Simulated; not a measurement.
Reactions of C$_{2}$H$_{5}$AlClF (`[F][AlH][CH2]CCl`).

Computed with an electronic-structure code on PBE0-D4/def2-TZVP structures; ΔE is electronic, products minus reactants. CBS: MP2 limit from def2 TZ/QZ plus the TZ coupled-cluster correction, frozen cores. This one scheme is used for every species, atoms too. Functionals use def2-TZVPP. Open shells (•) are unrestricted, without spin–orbit coupling. Spin–orbit coupling would lower the free atoms: a little for Al, C, Cl, F. Each species was taken in one conformer, which may not be the lowest.

```
                                                         reaction  PBE-D4 (eV)  CCSD(T)/CBS(def2) (eV)
                   `[F][AlH][CH2]CCl` + H₂ → `CCCl` + `[F][AlH2]`        -0.19                   -0.25
    `[F][AlH][CH2]CCl` + `[SiH3]S` → `[F][AlH][S][SiH3]` + `CCCl`        -1.29                   -1.35
              `[F][AlH][CH2]CCl` + H₂S → `[F][AlH][CH2]S` + `CCl`         0.19                    0.20
               `[F][AlH][CH2]CCl` + CH₄ → `CC[CH2][AlH][F]` + HCl         0.01                   -0.05
            `[F][AlH][CH2]CCl` + CH₄ → `[CH3][AlH][CH2]CCl` + H–F         1.97                    2.04
              `[F][AlH][CH2]CCl` + H–F → `F[CH2][AlH][F]` + `CCl`         0.79                    0.92
 `[F][AlH][CH2]CCl` + `N[SiH2]N` → `N[SiH2][NH][AlH][F]` + `CCCl`        -1.06                   -1.17
`[F][AlH][CH2]CCl` + `[OH][AlH2]` → `[AlH2][O]CCCl` + `[F][AlH2]`         0.89                    0.89
                `[F][AlH][CH2]CCl` → Al• + 2 C• + Cl• + F• + 5 H•        37.96                   37.50
           `[F][AlH][CH2]CCl` + CH₃NH₂ → `C[NH][AlH][F]` + `CCCl`        -0.99                   -1.07
```

Largest T1 diagnostic: 0.018, for Al•.

Wall times of runs on species here (2 to 13 atoms): PBE-D4/def2-TZVPP single point (21 runs), 0.1 to 3.5 s each; PBE0-D4/def2-TZVPP single point (21 runs), 0.05 to 4.4 s each; PBE0-D4/def2-TZVP relaxation (21 runs), 0.15 s to 2.1 min each; PBE0-D4/def2-TZVP vibrational analysis (18 runs), 0.15 s to 3.1 min each. They ran on 2 to 4 threads of various AMD EPYC, Arm Neoverse and Intel Xeon processors (where recorded). Some hosts were shared, and the program was a development build.
